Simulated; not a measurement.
# Ligand exchange: CH3K + ScF3 → KF + Sc(CH3)F2

Gas-phase species: CH3K `[CH3][K]`, singlet; ScF3 `[F][Sc]([F])[F]`, singlet; KF, singlet; Sc(CH3)F2, singlet. The partners trade CH3 for F: K–CH3 and Sc–F bonds give way to K–F and Sc–CH3.

Shapes, held fixed at every level: PBE0-D4/def2-TZVP. Programs: an electronic-structure code. Electronic energies: no zero-point or thermal term.

```tsv
level	kind	ΔE (kJ/mol)	less CCSD(T)/def2-TZVPP
HF/def2-SVP	Hartree–Fock	+19.4	-1.0
SPW92/def2-TZVPP	LDA	+22.1	+1.7
wB97M-V/def2-TZVPP	range-separated hybrid	+12.9	-7.5
wB97X-V/def2-TZVPP	range-separated hybrid	+6.5	-13.9
MP2/def2-SVP	perturbation theory	+37.3	+16.9
CCSD(T)/def2-SVP	coupled cluster or CI	+39.4	+19.0
CCSD/def2-SVP	coupled cluster or CI	+34.3	+13.9
CCSD(T)/def2-TZVPP	coupled cluster or CI	+20.4	0.0
```

The highest level, CCSD(T)/def2-TZVPP, gives ΔE = +20.4 kJ/mol; the levels span +6.5 to +39.4. The column of differences is taken from that level and isn't an error. No measured value is set beside it here. Outer-core shells of K, Sc are correlated, in sets that cover them unevenly. Sets without diffuse functions underbind ionic bonds of s-block metals.

Time and hardware: 23 timed runs behind this (inputs of 2 to 7 atoms) took 0.25 to 69 s of wall time each (median 3 s), on 2 to 4 threads of Arm Neoverse V2 (where recorded). Some hosts were shared, so the times are rough. The program was a development build.
